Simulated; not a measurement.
## Two structures, one formula

The two ends of one reaction step of C₂H₇AlO₂, singlet (PBE0-D4/def2-TZVP).

A:

```json
{"atom": "Al1", "x (Å)": "-0.6322", "y (Å)": "2.0619", "z (Å)": "1.3391"}
{"atom": "C2", "x (Å)": "1.6035", "y (Å)": "-1.3378", "z (Å)": "0.1037"}
{"atom": "O3", "x (Å)": "-1.4504", "y (Å)": "0.6009", "z (Å)": "-0.6235"}
{"atom": "C4", "x (Å)": "-0.7105", "y (Å)": "0.5907", "z (Å)": "-1.5710"}
{"atom": "H5", "x (Å)": "0.6149", "y (Å)": "-1.6988", "z (Å)": "0.3865"}
{"atom": "O6", "x (Å)": "-1.9036", "y (Å)": "1.4389", "z (Å)": "2.2931"}
{"atom": "H7", "x (Å)": "1.7231", "y (Å)": "-1.3987", "z (Å)": "-0.9790"}
{"atom": "H8", "x (Å)": "2.3641", "y (Å)": "-1.9554", "z (Å)": "0.5800"}
{"atom": "H9", "x (Å)": "1.7207", "y (Å)": "-0.3045", "z (Å)": "0.4317"}
{"atom": "H10", "x (Å)": "-0.9230", "y (Å)": "-0.0369", "z (Å)": "-2.4533"}
{"atom": "H11", "x (Å)": "0.2061", "y (Å)": "1.2070", "z (Å)": "-1.5934"}
{"atom": "H12", "x (Å)": "-2.6125", "y (Å)": "0.8327", "z (Å)": "2.0860"}
```

B:

```xyz
12
angstrom
Al -0.1863 0.3923 0.8249
C 1.4845 -0.5655 1.0444
O -1.0408 0.4301 -0.6330
C -0.8392 -0.1172 -1.9003
H 0.0859 -0.7053 -1.9676
O -0.8499 1.2391 2.1340
H 2.2353 -0.2299 0.3229
H 1.3501 -1.6396 0.8844
H 1.8936 -0.4250 2.0472
H -1.6735 -0.7751 -2.1677
H -0.7861 0.6767 -2.6534
H -1.6735 1.7192 2.0640
```

Computed with an electronic-structure code (basis: def2-TZVPP); correlated methods freeze the cores. B3LYP uses VWN-RPA correlation.

Task: Which structure is lower at CCSD(T), and by how much? (Judge from chemistry; the value comes from the calculation.)

Result: The calculation gives: B, by 270.3 kJ/mol (electronic energy, against the other). By their contacts, A is a complex of AlHO ([OH][Al]) + CH₂O ([CH2][O]) + CH₄ and B is C₂H₇AlO₂ ([CH3][O][Al]([CH3])[OH]).

All methods give the same order:

| method | E(B) − E(A) (kJ/mol) |
| --- | --- |
| SPW92 | -302.7 |
| PBE-D4 | -257.4 |
| BLYP-D4 | -237.1 |
| r2SCAN-D4 | -296.1 |
| B97M-V | -273.3 |
| PBE0-D4 | -280.2 |
| B3LYP-D4 | -260.0 |
| r2SCAN0-D4 | -305.1 |
| BHLYP-D4 | -281.2 |
| CAM-B3LYP-D4 | -278.7 |
| wB97X-V | -284.8 |
| wB97M-V | -269.4 |
| B2PLYP | -270.9 |
| PBE-QIDH | -298.9 |
| RPA on PBE | -247.5 |
| HF | -263.4 |
| MP2 | -290.9 |
| CCSD | -273.3 |
| CCSD(T) | -270.3 |

The T1 diagnostic stays at or below 0.015.

Labels in which every atom is bracketed show which atoms are joined, not bond orders.

For scale, one of the runs: CCSD(T)/def2-TZVPP, 264 basis functions, launched by `dft run in.yaml --threads 8 --pin off --events-out ev --progress --plain --max-ram 19148MiB`. The run took 100 s on 8 CPU threads of an Arm Neoverse V1 (shared host), with 6.5 GiB of host memory at its peak.
